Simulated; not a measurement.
C4+, configuration [He].

All-electron calculation, scalar-relativistic Kohn-Sham, revPBE, spin-polarised, spherical densities, finite nucleus; Fermi nuclear charge, rms radius 2.4702 fm. Program: a radial shooting solver on a logarithmic mesh with Libxc functionals.

Energy parts (eV):
total: -881.941
kinetic: 881.480
electron-nucleus: -1858.233
Hartree: 191.590
exchange-correlation: -96.778

Orbitals (lengths in bohr, moments of r in powers of bohr; r(max) is where P^2 peaks):
orbital  occ.  eigenvalue (eV)     <r>    <r^4>  r(max)
1s          2        -358.0295  0.2678  0.02443  0.1732

The highest occupied level is 1s at -358.03 eV. For comparison, the ionisation energy in NIST's Atomic Spectra Database is 392.09 eV (theoretical). In exact Kohn-Sham theory the highest level is minus the ionisation energy, but local and semilocal functionals leave it too shallow, through self-interaction and a potential that decays too fast; potentials with the right tail come closer. The density falls to 0.001 e/bohr^3 at r = 1.06 bohr. The electron density at the nucleus is 125.9 e/bohr^3 (large components only).

Run time: the run behind this took 0.04 s (wall time) on one thread (processor not recorded).
